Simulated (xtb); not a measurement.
Level of theory: GFN2-xTB (xtb 6.7.1).

```
xtb start.xyz --ohess tight --gfn 2 --chrg 0 --uhf 0 --iterations 400

# start.xyz
4

B     -0.016410     0.013007     0.003289
H     -0.874126    -0.798416    -0.080131
H     -0.198957     1.168562    -0.022284
H      1.089494    -0.383154     0.099126
```

Output:

```
[...]
 * total energy  :    -2.7395447 Eh     change       -0.7105427E-14 Eh
   gradient norm :     0.0150220 Eh/α   predicted     0.0000000E+00 (-100.00%)
.............................. CYCLE    2 ..............................
 * total energy  :    -2.7400815 Eh     change       -0.5368383E-03 Eh
   gradient norm :     0.0046098 Eh/α   predicted    -0.4287382E-03 ( -20.14%)
.............................. CYCLE    3 ..............................
 * total energy  :    -2.7401218 Eh     change       -0.4028568E-04 Eh
   gradient norm :     0.0003601 Eh/α   predicted    -0.4040664E-04 (   0.30%)
.............................. CYCLE    4 ..............................
 * total energy  :    -2.7401220 Eh     change       -0.1372504E-06 Eh
   gradient norm :     0.0000531 Eh/α   predicted    -0.1063432E-06 ( -22.52%)
   *** GEOMETRY OPTIMIZATION CONVERGED AFTER 4 ITERATIONS ***
  Final Singlepoint                |
           -------------------------------------------------

          ...................................................
          :                      SETUP                      :
          :.................................................:
          :  # basis functions                   7          :
          :  # atomic orbitals                   7          :
          :  # shells                            5          :
          :  # electrons                         6          :
          :  max. iterations                   400          :
          :  Hamiltonian                  GFN2-xTB          :
          :  restarted?                      false          :
          :  GBSA solvation                  false          :
          :  PC potential                    false          :
          :  electronic temp.          300.0000000     K    :
          :  accuracy                    1.0000000          :
          :  -> integral cutoff          0.2500000E+02      :
          :  -> integral neglect         0.1000000E-07      :
          :  -> SCF convergence          0.1000000E-05 Eh   :
          :  -> wf. convergence          0.1000000E-03 e    :
          :  Broyden damping             0.4000000          :
          :  net charge                          0          :
          :  unpaired electrons                  0          :
          ...................................................

 iter      E             dE          RMSdq      gap      omega  full diag
   1     -2.7768600 -0.277686E+01  0.603E-06    4.50       0.0  T
   2     -2.7768600 -0.888178E-15  0.363E-06    4.50   13785.6  T
   3     -2.7768600  0.133227E-14  0.275E-07    4.50  100000.0  T

   *** convergence criteria satisfied after 3 iterations ***

         #    Occupation            Energy/Eh            Energy/eV
      -------------------------------------------------------------
         1        2.0000           -0.5081301             -13.8269
         2        2.0000           -0.4397506             -11.9662
         3        2.0000           -0.4397430             -11.9660 (HOMO)
         4                         -0.2745496              -7.4709 (LUMO)
         5                          0.3334281               9.0730
         6                          0.3335238               9.0756
         7                          0.3739292              10.1751
      -------------------------------------------------------------
                  HL-Gap            0.1651934 Eh            4.4951 eV
             Fermi-level           -0.3571463 Eh           -9.7184 eV


         :::::::::::::::::::::::::::::::::::::::::::::::::::::
         ::                     SUMMARY                     ::
         :::::::::::::::::::::::::::::::::::::::::::::::::::::
         :: total energy              -2.740121951279 Eh    ::
         :: gradient norm              0.000944217839 Eh/a0 ::
         :: HOMO-LUMO gap              4.495140817974 eV    ::
         ::.................................................::
         :: SCC energy                -2.776860007730 Eh    ::
         :: -> isotropic ES            0.017279290649 Eh    ::
         :: -> anisotropic ES          0.004869188944 Eh    ::
         :: -> anisotropic XC         -0.000726396031 Eh    ::
         :: -> dispersion             -0.000589655754 Eh    ::
         :: repulsion energy           0.036738056451 Eh    ::
         :: add. restraining           0.000000000000 Eh    ::
         :: total charge               0.000000000000 e     ::
         :::::::::::::::::::::::::::::::::::::::::::::::::::::

           -------------------------------------------------
          |                Numerical Hessian                |
           -------------------------------------------------
step length          :   0.00500
SCC accuracy         :   0.30000
Hessian scale factor :   1.00000
frozen atoms in %    :   0.00000    0
RMS gradient         :   0.00094
estimated CPU  time      0.00 min
estimated wall time      0.00 min

writing file <hessian>.

 projected vibrational frequencies (cm⁻¹)
eigval :       -0.00    -0.00    -0.00     0.00     0.00     0.00
eigval :      883.57  1165.34  1165.42  2658.33  2731.35  2731.85
           -------------------------------------------------
          |                Property Printout                |
           -------------------------------------------------

    * Orbital Energies and Occupations

         #    Occupation            Energy/Eh            Energy/eV
      -------------------------------------------------------------
         1        2.0000           -0.5081301             -13.8269
         2        2.0000           -0.4397506             -11.9662
         3        2.0000           -0.4397430             -11.9660 (HOMO)
         4                         -0.2745496              -7.4709 (LUMO)
         5                          0.3334281               9.0730
         6                          0.3335238               9.0756
         7                          0.3739292              10.1751
      -------------------------------------------------------------
                  HL-Gap            0.1651934 Eh            4.4951 eV
             Fermi-level           -0.3571463 Eh           -9.7184 eV

     #   Z          covCN         q      C6AA      α(0)
     1   5 B        2.822     0.242    17.670     7.022
     2   1 H        0.941    -0.081     4.924     3.469
     3   1 H        0.941    -0.081     4.924     3.469
     4   1 H        0.941    -0.081     4.924     3.469

 Mol. C6AA /au·bohr⁶  :        117.866878
 Mol. C8AA /au·bohr⁸  :       2466.203153
 Mol. α(0) /au        :         17.429378

Wiberg/Mayer (AO) data.
largest (>0.10) Wiberg bond orders for each atom

 ---------------------------------------------------------------------------
     #   Z sym  total        # sym  WBO       # sym  WBO       # sym  WBO
 ---------------------------------------------------------------------------
     1   5 B    2.977 --     4 H    0.992     3 H    0.992     2 H    0.992
     2   1 H    0.993 --     1 B    0.992
     3   1 H    0.993 --     1 B    0.992
     4   1 H    0.993 --     1 B    0.992
 ---------------------------------------------------------------------------

Topologies differ in total number of bonds
Writing topology from bond orders to xtbtopo.mol

molecular dipole:
                 x           y           z       tot (Debye)
 q only:       -0.000      -0.000       0.003
   full:       -0.001       0.000       0.010       0.024
molecular quadrupole (traceless):
                xx          xy          yy          xz          yz          zz
 q only:       -0.286      -0.000      -0.293      -0.080       0.002       0.578
  q+dip:        0.208       0.000       0.213       0.058      -0.001      -0.421
   full:       -0.822      -0.000      -0.843      -0.230       0.004       1.666

           -------------------------------------------------
          |                Geometry Summary                 |
           -------------------------------------------------
Molecule has the following symmetry elements: (C3) 3*(C2) (S3) 4*(sigma)
It seems to be the D3h point group

      molecular mass/u    :       13.8348503
   center of mass at/Å    :       -0.0002909      -0.0000117       0.0032768
  moments of inertia/u·Å² :        0.2049968E+01   0.2050385E+01   0.4100172E+01
rotational constants/cm⁻¹ :        0.8223362E+01   0.8221692E+01   0.4111445E+01

 * 3 selected distances

     #   Z          #   Z                                           value/Å
     1   5 B        2   1 H                                       1.1645225 (max)
     1   5 B        3   1 H                                       1.1644683
     1   5 B        4   1 H                                       1.1644252 (min)

 * 1 distinct bonds (by element types)

   Z      Z             #   av. dist./Å        max./Å        min./Å
   1 H    5 B           3     1.1644720     1.1645225     1.1644252

           -------------------------------------------------
          |               Frequency Printout                |
           -------------------------------------------------
 projected vibrational frequencies (cm⁻¹)
eigval :       -0.00    -0.00    -0.00     0.00     0.00     0.00
eigval :      883.57  1165.34  1165.42  2658.33  2731.35  2731.85
 reduced masses (amu)
   1:  1.98   2:  6.72   3:  7.18   4:  8.17   5:  2.84   6:  2.14   7:  3.15   8:  2.04
   9:  2.04  10:  1.01  11:  2.12  12:  2.12
 IR intensities (km·mol⁻¹)
   1:  0.01   2:  0.00   3:  0.00   4:  0.00   5:  0.01   6:  0.00   7:277.55   8: 23.78
   9: 23.78  10:  0.01  11:120.05  12:120.14
 Raman intensities (Ä⁴*amu⁻¹)
   1:  0.00   2:  0.00   3:  0.00   4:  0.00   5:  0.00   6:  0.00   7:  0.00   8:  0.00
   9:  0.00  10:  0.00  11:  0.00  12:  0.00
 output can be read by thermo (or use thermo option).
 writing <g98.out> molden fake output.
 recommended (thermochemical) frequency scaling factor: 1.0
           -------------------------------------------------
          |             Thermodynamic Functions             |
           -------------------------------------------------

d3h symmetry found (for desy threshold:  0.10E+00) used in thermo

          ...................................................
          :                      SETUP                      :
          :.................................................:
          :  # frequencies                           6      :
          :  # imaginary freq.                       0      :
          :  linear?                             false      :
          :  only rotor calc.                    false      :
          :  symmetry                              d3h      :
          :  rotational number                       6      :
          :  scaling factor                  1.0000000      :
          :  rotor cutoff                   50.0000000 cm⁻¹ :
          :  imag. cutoff                  -20.0000000 cm⁻¹ :
          :.................................................:

    mode    ω/cm⁻¹     T·S(HO)/kcal·mol⁻¹    T·S(FR)/kcal·mol⁻¹   T·S(vib)
   ------------------------------------------------------------------------
   ------------------------------------------------------------------------

   temp. (K)  partition function   enthalpy   heat capacity  entropy
                                   cal/mol     cal/K/mol   cal/K/mol   J/K/mol
 298.15  VIB   1.02                   60.250      0.982      0.245
         ROT   52.9                  888.752      2.981     10.865
         INT   54.0                  949.002      3.963     11.110
         TR   0.498E+26             1481.254      4.968     33.807
         TOT                        2430.2559     8.9313    44.9168   187.9318

       T/K    H(0)-H(T)+PV         H(T)/Eh          T*S/Eh         G(T)/Eh
   ------------------------------------------------------------------------
    298.15    0.387286E-02    0.296978E-01    0.213414E-01    0.835643E-02
   ------------------------------------------------------------------------

         :::::::::::::::::::::::::::::::::::::::::::::::::::::
         ::                  THERMODYNAMIC                  ::
         :::::::::::::::::::::::::::::::::::::::::::::::::::::
         :: total free energy          -2.731765518789 Eh   ::
         ::.................................................::
         :: total energy               -2.740121951279 Eh   ::
         :: zero point energy           0.025824989400 Eh   ::
         :: G(RRHO) w/o ZPVE           -0.017468556910 Eh   ::
         :: G(RRHO) contrib.            0.008356432490 Eh   ::
         :::::::::::::::::::::::::::::::::::::::::::::::::::::

optimized geometry written to: xtbopt.xyz

           -------------------------------------------------
          | TOTAL ENERGY               -2.740121951279 Eh   |
          | TOTAL ENTHALPY             -2.710424102614 Eh   |
          | TOTAL FREE ENERGY          -2.731765518789 Eh   |
          | GRADIENT NORM               0.000944217788 Eh/α |
          | HOMO-LUMO GAP               4.495140808523 eV   |
           -------------------------------------------------

------------------------------------------------------------------------
```

Cost: roughly 0.06 core-seconds.
